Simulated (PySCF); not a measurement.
**From a computed spectrum to the compound**

A species of 7 atoms with charge 1 has these harmonic modes (PBE0, small Gaussian bases with core potentials, PySCF 2.14.0):

| cm⁻¹ | km/mol | symmetry |
| --- | --- | --- |
| 97 | 0.0 | a2 |
| 150 | 6.9 | b1 |
| 331 | 24.0 | a1 |
| 343 | 0.8 | a1 |
| 384 | 16.2 | b2 |
| 493 | 53.5 | b1 |
| 550 | 5.9 | b2 |
| 616 | 8.4 | a1 |
| 801 | 91.2 | b2 |
| 824 | 0.0 | a2 |
| 892 | 175.2 | a1 |
| 952 | 53.4 | b2 |
| 1172 | 517.5 | a1 |
| 1974 | 114.4 | b2 |
| 1986 | 567.4 | a1 |

Problem. Which species is it, and in which structure?

Solution. [Ho(ox)]+ (singlet in the valence; each metal's 4f electrons, 10 of them, lie in its core potential, out of spins and levels):
```xyz
7

Ho    0.0000    0.0000   -0.9440
O     1.2484    0.0000    0.5935
O    -1.2484    0.0000    0.5935
C     0.7850    0.0000    1.8886
C    -0.7850    0.0000    1.8886
O     1.4521    0.0000    2.8568
O    -1.4521    0.0000    2.8568
```
Ideal gas at 298.15 K and 1 bar: S = 357.3 J/(mol K), Cp = 93.6 J/(mol K), H − H(0 K) = 18.6 kJ/mol (rigid rotor, harmonic modes, spin degeneracy alone, that of the 4f electrons in the core included). An lcecp potential fixes the number of 4f electrons, so in runs with it no electron can move into or out of that shell.
 Other answers can fit too; this one was computed.

Timing: the PySCF run behind this (7 atoms in its input) took 2.3 min (wall time) on 2 threads of Arm Neoverse V1. The host was shared with other jobs, which can slow a run.
